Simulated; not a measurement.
The numbers below are computed, except where a source is named.
Species: Eu3+. Configuration: [Kr] 4d10 4f6 5s1 5p6 5f1 (not the ground configuration).

Code: a radial shooting solver on a logarithmic mesh with Libxc functionals. Model: scalar-relativistic Kohn-Sham, PBEsol, spin-unpolarised, spherical densities, finite nucleus; Fermi nuclear charge, rms radius 5.1115 fm.

Energy parts (eV):
total: -294851.02
kinetic: 315819.86
electron-nucleus: -716382.78
Hartree: 112154.54
exchange-correlation: -6442.64

Orbitals (lengths in bohr, moments of r in powers of bohr):
[
 {"orbital": "1s", "occ.": "2", "eigenvalue (eV)": "-48383.54", "<1/r>": "70.19", "<r>": "0.02233", "<r^2>": "0.0006797"},
 {"orbital": "2s", "occ.": "2", "eigenvalue (eV)": "-7980.356", "<1/r>": "16.27", "<r>": "0.09515", "<r^2>": "0.01069"},
 {"orbital": "2p", "occ.": "6", "eigenvalue (eV)": "-7116.355", "<1/r>": "15.23", "<r>": "0.08391", "<r^2>": "0.008594"},
 {"orbital": "3s", "occ.": "2", "eigenvalue (eV)": "-1788.414", "<1/r>": "5.960", "<r>": "0.2497", "<r^2>": "0.07122"},
 {"orbital": "3p", "occ.": "6", "eigenvalue (eV)": "-1519.468", "<1/r>": "5.612", "<r>": "0.2481", "<r^2>": "0.07134"},
 {"orbital": "3d", "occ.": "10", "eigenvalue (eV)": "-1159.471", "<1/r>": "5.327", "<r>": "0.2260", "<r^2>": "0.06005"},
 {"orbital": "4s", "occ.": "2", "eigenvalue (eV)": "-387.7220", "<1/r>": "2.510", "<r>": "0.5656", "<r^2>": "0.3610"},
 {"orbital": "4p", "occ.": "6", "eigenvalue (eV)": "-299.1004", "<1/r>": "2.310", "<r>": "0.5985", "<r^2>": "0.4073"},
 {"orbital": "4d", "occ.": "10", "eigenvalue (eV)": "-175.5243", "<1/r>": "2.033", "<r>": "0.6512", "<r^2>": "0.4917"},
 {"orbital": "4f", "occ.": "6", "eigenvalue (eV)": "-41.9812", "<1/r>": "1.508", "<r>": "0.8535", "<r^2>": "0.9237"},
 {"orbital": "5s", "occ.": "1", "eigenvalue (eV)": "-80.7910", "<1/r>": "0.9982", "<r>": "1.329", "<r^2>": "1.979"},
 {"orbital": "5p", "occ.": "6", "eigenvalue (eV)": "-58.1382", "<1/r>": "0.8632", "<r>": "1.514", "<r^2>": "2.580"},
 {"orbital": "5f", "occ.": "1", "eigenvalue (eV)": "-11.7413", "<1/r>": "0.2953", "<r>": "4.225", "<r^2>": "20.17"}
]

The highest occupied level is 5f at -11.741 eV. The electron density at the nucleus is 6.046e+05 e/bohr^3 (large components only).

Timing: the run behind this needed 0.16 s of wall time on one thread (processor not recorded).
